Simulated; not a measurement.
Ionisation ladder of californium, from Cf22+ to Cf43+. Each ion is in the ground configuration listed by NIST, and IE = E(next ion) - E(this ion). Method: Dirac Kohn-Sham, BLYP, spin-unpolarised, spherical densities, finite nucleus; open shells fill j = l - 1/2 first; Fermi nuclear charge, rms radius 5.84 fm (estimated from 0.836 A^(1/3) + 0.57 fm); computed with a radial shooting solver on a logarithmic mesh with Libxc functionals.

species           configuration  IE, Delta-SCF (eV)  <r> HOMO (bohr)  IE, NIST (eV)    kind  error (eV)
Cf22+             [Xe] 4f14 5d8              598.73            0.712            597  theory        +1.7
Cf23+             [Xe] 4f14 5d7              630.58            0.706            630  theory        +0.6
Cf24+             [Xe] 4f14 5d6              662.82            0.700            662  theory        +0.8
Cf25+             [Xe] 4f14 5d5              695.43            0.694            695  theory        +0.4
Cf26+             [Xe] 4f14 5d4              745.85            0.671            744  theory        +1.9
Cf27+             [Xe] 4f14 5d3              779.96            0.665            778  theory        +2.0
Cf28+             [Xe] 4f14 5d2              814.42            0.660            814  theory        +0.4
Cf29+             [Xe] 4f14 5d1              849.23            0.655            847  theory        +2.2
Cf30+                 [Xe] 4f14              1005.6            0.625           1010  theory        -4.4
Cf31+    [Kr] 4d10 4f14 5s2 5p5              1042.3            0.621           1050  theory        -7.7
Cf32+    [Kr] 4d10 4f14 5s2 5p4              1079.3            0.617           1090  theory       -10.7
Cf33+    [Kr] 4d10 4f14 5s2 5p3              1116.4            0.613           1120  theory        -3.6
Cf34+    [Kr] 4d10 4f14 5s2 5p2              1266.3            0.556           1250  theory       +16.3
Cf35+    [Kr] 4d10 4f14 5s2 5p1              1307.5            0.553           1300  theory        +7.5
Cf36+        [Kr] 4d10 4f14 5s2              1428.7            0.542           1420  theory        +8.7
Cf37+        [Kr] 4d10 4f14 5s1              1471.0            0.539           1470  theory        +1.0
Cf38+            [Kr] 4d10 4f14              1742.5            0.304           1620  theory      +122.5
Cf39+            [Kr] 4d10 4f13              1814.7            0.301           1700  theory      +114.7
Cf40+            [Kr] 4d10 4f12              1888.0            0.298           1790  theory       +98.0
Cf41+            [Kr] 4d10 4f11              1962.3            0.295           1880  theory       +82.3
Cf42+            [Kr] 4d10 4f10              2037.6            0.292           1960  theory       +77.6
Cf43+             [Kr] 4d10 4f9              2114.0            0.290           2050  theory       +64.0

Reference values: NIST Atomic Spectra Database (exp. = measured, semi-emp. = semi-empirical, theory = theoretical value adopted there). The ionisation energy per charge of the ion left behind rises most, in proportion, at Cf38+ ([Kr] 4d10 4f14), from 38.711 to 44.680 eV. Spin polarisation and multiplet splitting are left out, so open shells lie too high by an amount that depends on their filling.

Beside tabulated values, note that spin-unpolarised runs miss the spin-polarisation part of the exchange energy of open shells.

Time and hardware: 23 timed runs behind this needed 0.1 to 0.15 s of wall time each (median 0.13 s), on one thread (processor not recorded).
